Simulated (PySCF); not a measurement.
C₄H₁₁AlO (SMILES C[CH2][Al]([CH3])[O]C), singlet, geometry from GFN2-xTB (such geometries of metal compounds can be far from the true shape), atoms displaced at random by about 0.03 Å a coordinate. Base run: B3LYP/STO-3G, gradient run with PySCF.

PySCF was given this input:
```python
from pyscf import gto, scf, dft

mol = gto.M(
    atom='''
Al   -0.088916    0.036824    0.243713
C    -0.417551    0.116802    2.210596
H    -1.232568   -0.452882    2.526560
H    -0.554110    1.137824    2.534613
H     0.509014   -0.264825    2.839128
C     1.571923   -0.571035   -0.658959
C     2.674783   -1.088077    0.279042
H     1.979827    0.219331   -1.358616
H     1.345208   -1.368313   -1.373767
H     2.341614   -1.887290    0.885736
H     3.012553   -0.267724    0.960670
H     3.550483   -1.370218   -0.335375
O    -1.323106    0.515228   -0.682685
C    -2.384470    0.918487   -1.597321
H    -2.451224    0.286593   -2.418625
H    -3.376057    0.976273   -0.982246
H    -2.265318    1.950583   -1.910967
''',
    basis='sto-3g',
    charge=0,
    spin=0,
    verbose=4,
)

mf = dft.RKS(mol)
mf.xc = 'b3lyp'
mf.kernel()
g = mf.nuc_grad_method()
grad = g.kernel()
```

The coordinate followed is x of atom 4.

The base run was repeated with changes; each row names its change, and settings that it needs were set with it.

```csv
change,dE/dx (Eh/bohr),net force (Eh/bohr)
base,0.006667,0.000147
conv_tol = 1e-6,0.006666,0.000147
grids.level = 0; grid_response = off,0.006791,0.002724
finite difference step (bohr) = 1e-3; conv_tol = 1e-11,0.006665,-
grids.level = 5; grid_response = on,0.006667,0.000000
finite difference step (bohr) = 0.01; conv_tol = 1e-11,0.006664,-
finite difference step (bohr) = 1e-4; conv_tol = 1e-11,0.006665,-
density fitting = on,0.006667,0.000147
conv_tol = 1e-11,0.006667,0.000147
finite difference step (bohr) = 0.2; conv_tol = 1e-11,0.006290,-
grids.level = 0; grid_response = on,0.007450,0.000000
finite difference step (bohr) = 0.05; conv_tol = 1e-11,0.006641,-
```

The net force is zero for an exact gradient.
